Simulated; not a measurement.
One composition, many first guesses: Ti(OH)4. Multiplicity 1 throughout.

Calculation: B3LYP (VWN5)/def2-TZVP, restricted as run.

```csv
,start,first stationary point,final structure,point group,ΔE (kcal/mol)
A,seesaw,minimum,"same bonds, tetrahedral",S4,0.0
B,tetrahedral,"first-order saddle (Cs; tetrahedral; against the end: another conformation, H–O–Ti–O torsions 0/25/59/94° against 5/6/8/56/62/111°)","same bonds, tetrahedral; against E: another conformation, H–O–Ti–O torsions 5/6/8/56/62/111° against 12/107°",C1,0.4
C,trigonal monopyramidal,"first-order saddle (Cs; tetrahedral; against the end: another conformation, H–O–Ti–O torsions 0/25/59/93° against 5/6/9/57/62/110°)","same bonds, tetrahedral; against E: another conformation, H–O–Ti–O torsions 5/6/9/57/62/110° against 12/107°",C1,0.4
D,square pyramidal with the centre at the apex,saddle of order 2 (D2h; square planar; against the end: O–Ti 1.85/1.86 against 1.81 Å; sorted bond angles differing by up to 70°),"same bonds, tetrahedral",S4,0.0
E,square planar,minimum,"same bonds, tetrahedral",S4,0.0
```

A symmetric start tends to keep its symmetry and may stop on a saddle point; such points were followed down their imaginary modes. ΔE is the electronic energy of the final structure above the lowest one found. Bonds are judged by distance (1.2 times the sum of covalent radii, 1.32 for bridging hydrogen, 1.5 where pieces are held stiffly; atoms across a flat four-ring of two O, N, S or halogen bridges, and doubly bridged s-block atoms, are not joined). An optimiser finds the nearest stationary point, so a lower structure may exist.
